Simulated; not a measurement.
Reactions of CH₇BOSi (`CB(O)[SiH3]`).

Program: an electronic-structure code. Geometries: PBE0-D4/def2-TZVP. ΔE: electronic, gas phase. CBS: MP2 limit from def2 TZ/QZ plus the TZ coupled-cluster correction, frozen cores. This one scheme is used for every species. For Br, Ge outer-core shells are correlated without core-valence functions, which leaves a few kJ/mol of doubt a bond. Scalar relativity is left out up to krypton. Each species was taken in one conformer, which may not be the lowest.

(1) Order these by ΔE at CCSD(T)/CBS, lowest first. (Best estimate.)
A. `CB(O)[SiH3]` + `O[Si]Br` → `[SiH3]O[Si]Br` + `CBO`
B. `CB(O)[SiH3]` + `OBC(F)Cl` → `OB([SiH3])C(F)Cl` + `CBO`
C. `CB(O)[SiH3]` + `OCS` → `CB(O)SCO` + SiH₄
D. `CB(O)[SiH3]` + H–F → `CB(F)[SiH3]` + H₂O
E. `CB(O)[SiH3]` → `BC(O)[SiH3]`
F. `CB(O)[SiH3]` + HCl → `CB([SiH3])Cl` + H₂O
G. `CB(O)[SiH3]` + `S[CH2][GeH3]` → `[SiH3]S[CH2][GeH3]` + `CBO`
H. `CB(O)[SiH3]` + CH₃NH₂ → `CNB(C)[SiH3]` + H₂O

Largest T1 diagnostic: 0.013, for `CB(O)[SiH3]`.

Results:

(1) A (-1.27 eV), C (-1.08 eV), G (-0.83 eV), H (-0.14 eV), D (-0.01 eV), B (+0.08 eV), F (+0.38 eV), E (+2.38 eV).

Wall-clock times of runs on species here: PBE0-D4/def2-TZVP vibrational analysis (17 runs), 0.8 s to 7.9 min each. They ran on 2 to 4 threads of various Arm Neoverse and Intel Xeon processors (where recorded). Some shared hosts; development build.
